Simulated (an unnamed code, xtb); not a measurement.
## Relative energy of two structures of CAlBrO−

Structure a is a doublet given by its coordinates and structure b is a doublet given by its coordinates. Both are isolated ions in the gas phase, relaxed with PBE0-D3(BJ)/def2-SVPD.

a (Å):

```tsv
atom	x (Å)	y (Å)	z (Å)
C	0.1391	-1.9230	2.7086
Al	-0.8989	-0.5107	3.7134
Br	-3.0560	-1.4553	2.8745
O	0.9629	-2.6121	2.2369
```

Close contacts (Å): C1–Al2 2.02, C1–O4 1.17, Al2–Br3 2.50.

b (Å):

```xyz
4

C    -0.7811    0.3417    1.7505
Al    0.1498   -0.9900   -0.9329
Br    2.0268    0.5975   -1.3441
O    -0.3565   -0.1091    0.7098
```

Close contacts (Å): C1–O4 1.21, Al2–Br3 2.49, Al2–O4 1.93.

Runs give these differences E(b) − E(a): GFN2-xTB +10.4 kcal/mol; HF/STO-3G −5.4 kcal/mol (at GFN2-xTB geometries); r2SCAN-D4/def2-SVPD +19.7 kcal/mol (at GFN2-xTB geometries).

Problem. Which of the two would you expect CCSD(T)/def2-SVPD electronic energies to favour?

Solution. Structure a; the calculation gives E(b) − E(a) = +21.0 kcal/mol.

The same difference at several levels:

```csv
level,geometry,E(b) − E(a) (kcal/mol),departure from the last row (kcal/mol),"job, with rough time for the two"
GFN2-xTB,GFN2-xTB,+10.4,−10.6,optimisation
HF/STO-3G,GFN2-xTB,−5.4,−26.4,"single point, 2.3 s"
r2SCAN-D4/def2-SVPD,GFN2-xTB,+19.7,−1.2,"single point, 8.7 s"
PBE0-D3(BJ)/def2-SVPD,PBE0-D3(BJ)/def2-SVPD,+22.7,+1.7,"optimisation, 100 s"
HF/def2-SVPD,PBE0-D3(BJ)/def2-SVPD,+12.8,−8.1,part of the CCSD(T) run
MP2/def2-SVPD,PBE0-D3(BJ)/def2-SVPD,+25.5,+4.5,part of the CCSD(T) run
CCSD(T)/def2-SVPD,PBE0-D3(BJ)/def2-SVPD,+21.0,,"single point, 73 s"
```

HF/STO-3G puts the two in the other order. The largest departure from CCSD(T)/def2-SVPD is that of HF/STO-3G, 26.4 kcal/mol. MP2 in a larger basis moves the difference by +0.8 kcal/mol, a step that isn't added because spin contamination makes open-shell MP2 unreliable in this search.

With harmonic frequencies from PBE0-D3(BJ)/def2-SVPD (ideal gas, rigid rotor, one conformer each, 298.15 K, 1 atm): the zero-point term adds −0.9 kcal/mol; ΔH is +20.3 and ΔG +20.1 kcal/mol.

Open shells are spin-unrestricted, with notable spin contamination under HF/STO-3G, HF/def2-SVPD, MP2/def2-SVPD, CCSD(T)/def2-SVPD. The correlated steps freeze 16 core orbitals; the filled d shell of Br is correlated, in a basis made for valence electrons. Programs: unnamed code, xtb 6.7.1; the last row on 2 threads of Arm Neoverse V2 on a shared host.
